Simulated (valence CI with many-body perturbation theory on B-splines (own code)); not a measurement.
Results of a calculation; reference values are marked as such.
Pa⁷⁶⁺: magnetic and hyperfine properties of the levels

Level of theory: valence CI with perturbative core correlation (CI+MBPT): five valence electrons over a frozen Dirac-Fock core [Ne], a basis of 11 s, 11 p, 10 d, 8 f, 5 g, 2 h functions for each j, with the one-electron correlation potential Σ1, the two-electron term Σ2, the three-electron term Σ3, Breit, model QED; selected CI, second order for the rest, scaled by the run's own slope (own B-spline code, finite nucleus).

The last digits are not significant, and no measured levels were compared; by estimate large intervals hold to a few tenths of a per cent, small ones and those within an open d or f shell to about a per cent. Among the levels kept, up to 3300 cm⁻¹ of a level comes from second order outside the variational space, and about a tenth of that is noise between levels of different J, which matters for small intervals.

A/g_I is the dipole constant over the nuclear g factor μ/I (μ in nuclear magnetons, uniformly magnetised nucleus), B/Q the quadrupole constant per barn. Both hold the static response of the core; the bare values leave it out. Large factors of s and p1/2 electrons are usually good to 5 to 10 %; those of open d and f shells near neutrality can be off by tens of per cent, and small factors of p3/2, d and f electrons come from cancelling terms and can be off by a factor of two or in sign, in half-filled shells by more. B is blank for J = 1/2, where it vanishes, and for nearly pure S terms. Energies count from the lowest level.

Levels are named by their leading jj configuration (3d3/2^4 stands for four electrons in 3d with j = 3/2), which in mixed levels can hold well under half, so a name can repeat and another be missing. Letters in brackets count levels of one name in rising energy.

```tsv
Level	E (× 10³ cm⁻¹)	g	A/g_I (MHz)	A/g_I bare	B/Q (MHz/b)	B/Q bare
(3s^2 3p1/2^2 3p3/2) J=3/2	0.00	1.322	438000	436000	917000	907000
(3s^2 3p1/2^2 3d3/2) J=3/2	2422.5	0.773	237000	245000	164000	168000
(3s^2 3p1/2^2 3d5/2) J=5/2	4275.2	1.183	91300	96600	152000	155000
(3s^2 3p1/2 3p3/2^2) J=3/2	7760.8	1.448	-646000	-631000	37100	36600
(3s^2 3p1/2 3p3/2^2) J=5/2	7876.5	1.177	1530000	1510000	-1510	-1480
(3s^2 3p1/2 3p3/2^2) J=1/2	8041.5	0.635	5900000	5800000		
(3s 3p1/2^2 3p3/2^2) J=5/2	9752.7	1.437	3480000	3430000	112000	111000
(3s 3p1/2^2 3p3/2^2) J=3/2	10013	1.119	-1810000	-1770000	-77000	-75700
(3s 3p1/2^2 3p3/2^2) J=1/2	10073	1.872	1.41e+07	1.38e+07		
(3s^2 3p1/2 3p3/2 3d3/2) J=5/2 [a]	10145	0.955	1140000	1130000	-69700	-66300
(3s^2 3p1/2 3p3/2 3d3/2) J=1/2 [a]	10188	0.312	2210000	2180000		
(3s^2 3p1/2 3p3/2 3d3/2) J=3/2 [a]	10203	0.911	1130000	1120000	-498000	-494000
(3s^2 3p1/2 3p3/2 3d3/2) J=7/2	10268	0.999	1130000	1120000	1060000	1050000
(3s^2 3p1/2 3p3/2 3d3/2) J=5/2 [b]	10601	1.133	-2880	4960	968000	960000
(3s^2 3p1/2 3p3/2 3d3/2) J=1/2 [b]	10739	1.657	4570000	4490000		
(3s^2 3p1/2 3p3/2 3d3/2) J=3/2 [b]	10772	1.195	-702000	-681000	41800	39400
(3s^2 3p1/2 3p3/2 3d5/2) J=7/2 [a]	11852	1.295	-405000	-393000	1000000	994000
(3s^2 3p1/2 3p3/2 3d5/2) J=9/2	11981	1.168	853000	845000	1060000	1050000
(3s^2 3p1/2 3p3/2 3d5/2) J=3/2 [a]	11997	1.309	-1030000	-1000000	-355000	-350000
(3s^2 3p1/2 3p3/2 3d5/2) J=5/2 [a]	12033	1.097	1150000	1130000	-660000	-651000
(3s 3p1/2^2 3p3/2 3d3/2) J=5/2 [a]	12139	1.231	2830000	2780000	286000	282000
(3s 3p1/2^2 3p3/2 3d3/2) J=3/2 [a]	12158	1.209	1110000	1100000	34700	31500
(3s 3p1/2^2 3p3/2 3d3/2) J=1/2 [a]	12189	2.265	8460000	8320000		
(3s^2 3p1/2 3p3/2 3d5/2) J=5/2 [b]	12207	1.284	-420000	-407000	-17800	-15700
(3s^2 3p1/2 3p3/2 3d5/2) J=7/2 [b]	12242	1.126	1010000	995000	-69000	-65200
(3s 3p1/2^2 3p3/2 3d3/2) J=7/2	12259	1.205	2630000	2590000	1050000	1040000
(3s^2 3p1/2 3p3/2 3d5/2) J=3/2 [b]	12335	0.930	1830000	1810000	86600	86800
(3s^2 3p1/2 3p3/2 3d5/2) J=1/2	12367	1.217	-1940000	-1900000		
(3s 3p1/2^2 3p3/2 3d3/2) J=3/2 [b]	12431	1.008	1660000	1640000	-447000	-441000
(3s 3p1/2^2 3p3/2 3d3/2) J=5/2 [b]	12497	0.828	-255000	-241000	399000	398000
(3s 3p1/2^2 3p3/2 3d3/2) J=1/2 [b]	12577	0.542	3040000	2990000		
(3s^2 3p1/2 3d3/2^2) J=5/2	12768	0.832	366000	369000	305000	304000
(3s^2 3p1/2 3d3/2^2) J=1/2	13204	0.630	5800000	5700000		
(3s^2 3p1/2 3d3/2^2) J=3/2	13255	0.801	-895000	-868000	-75500	-74300
(3s 3p1/2^2 3p3/2 3d5/2) J=9/2	13837	1.323	2040000	2010000	1050000	1050000
(3s 3p1/2^2 3p3/2 3d5/2) J=5/2 [a]	14025	1.352	3100000	3050000	-504000	-498000
(3s 3p1/2^2 3p3/2 3d5/2) J=7/2 [a]	14095	1.264	1330000	1310000	450000	449000
(3s 3p1/2^2 3p3/2 3d5/2) J=3/2 [a]	14139	1.109	-1940000	-1890000	-508000	-503000
(3s 3p1/2^2 3p3/2 3d5/2) J=7/2 [b]	14250	1.168	-342000	-327000	451000	451000
(3s 3p1/2^2 3p3/2 3d5/2) J=1/2	14376	0.745	-5500000	-5390000
```

Q: Take the isotope of mass number 231, with I = 3/2, μ = 1.99 μN, leaving out the quadrupole term. What is the hyperfine structure of (3s^2 3p1/2 3p3/2^2) J=3/2?

A: From the table A = -858000 MHz. Shifts from the centre of gravity in MHz: F = 0: 3220000, F = 1: 2360000, F = 2: 644000, F = 3: -1930000.

The calculation behind this took 2.6 min (wall time) on one thread of Arm Neoverse V1. The host was shared with other jobs, which can slow a run.
